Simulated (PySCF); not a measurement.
Ti(H)3(SH) (H₄STi), SMILES [SH][TiH3], multiplicity 1. Atoms are numbered in the order given.

```xyz
6

Ti    -0.0018    -0.8658     0.0000
H      1.6197    -1.3502     0.0000
H     -0.7961    -1.4392     1.3725
H     -0.7961    -1.4392    -1.3725
S     -0.0785     1.3765     0.0000
H      1.2683     1.2524     0.0000
```

Geometry optimised at ωB97X-D3(BJ)/def2-TZVP. The spin state was assumed, not searched.

Method: PySCF with CAM-B3LYP/def2-TZVPD.

Mulliken values depend strongly on the basis, most of all with diffuse functions as here. ESP charges are fitted to the potential on shells at 1.4 to 2.0 van der Waals radii. Atomic charges (e):

| atom | ESP fit | meta-Löwdin | IAO | Mulliken |
|---|---|---|---|---|
| Ti1 | [?] | 1.07 | 1.19 | -0.04 |
| H2 | [?] | -0.27 | -0.31 | 0.07 |
| H3 | [?] | -0.26 | -0.30 | 0.07 |
| H4 | [?] | -0.26 | -0.30 | 0.07 |
| S5 | [?] | -0.40 | -0.39 | -0.37 |
| H6 | [?] | 0.11 | 0.11 | 0.21 |

Task: Complete the blanks. (Estimate from the structure and the level; the computed values follow.)

Result: 
- Ti1, ESP fit: 0.78
- H2, ESP fit: -0.22
- H3, ESP fit: -0.21
- H4, ESP fit: -0.21
- S5, ESP fit: -0.30
- H6, ESP fit: 0.14
